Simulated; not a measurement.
Reactions of C₂H₆BBr, SMILES `CBCBr`.

Gas-phase electronic energies from the program, PBE0-D4/def2-TZVP geometries. CCSD(T)/CBS adds triple-zeta CCSD(T) − MP2 to the extrapolated MP2 energy (def2 sets, frozen cores). This one scheme is used for every species. Functionals use def2-TZVPP. Triplets are unrestricted, without spin–orbit coupling. For Br outer-core shells are correlated without core-valence functions, which leaves a few kJ/mol of doubt a bond. Scalar relativity is left out up to krypton. Each species was taken in one conformer, which may not be the lowest. Close contacts that the SMILES don't draw, and that count in the energies: Br···B 2.47 Å in `CBCBr`; Br···B 2.32 Å in `BCBr`; Br···Al 2.72 Å in `[OH][AlH][CH2]Br`.

```tsv
reaction	CCSD/CBS(def2) (kJ/mol)	r2SCAN-D4 (kJ/mol)	ωB97X-V (kJ/mol)	PBE0-D4 (kJ/mol)	CCSD(T)/CBS(def2) (kJ/mol)
`CBCBr` + H₂O → `OBCBr` + CH₄	-133	-138	-140	-133	-132
`CBCBr` → `BCBr` + `[CH2]` (triplet)	473	463	494	481	483
`CBCBr` + `C#CCC` → `CBC#CCC` + `CBr`	-42	-51	-47	-48	-41
`CBCBr` + CH₃NH₂ → `CNBCBr` + CH₄	-141	-142	-142	-140	-142
`CBCBr` + `[OH][AlH2]` → `[OH][AlH][CH2]Br` + `BC`	11	10	11	14	13
`CBCBr` + `CCO` → `CBOCC` + `CBr`	-136	-136	-140	-132	-134
`CBCBr` + H₂ → `BCBr` + CH₄	-22	-19	-21	-21	-20
`CBCBr` + `O=CO` → `CBOC=O` + `CBr`	-97	-90	-98	-87	-93
`CBCBr` + `OC1NCS1` → `CN1CSC1O` + `BCBr`	42	41	38	40	39
`CBCBr` + CH₃OH → `CBCOC` + HBr	33	29	23	31	36
```

Largest T1 diagnostic: 0.016, for `O=CO`.

Wall times of runs on species here (2 to 15 atoms): PBE0-D4/def2-TZVPP single point (24 runs), 0.05 to 17 s each on 2 to 4 threads, plus one NVIDIA H100 GPU for one of the runs; PBE0-D4/def2-TZVP vibrational analysis (18 runs), 0.15 s to 5 min each on 2 to 4 threads. They ran on various AMD EPYC, Arm Neoverse and Intel Xeon processors (where recorded). Some hosts and some GPUs were shared with other jobs. The program was a development build.
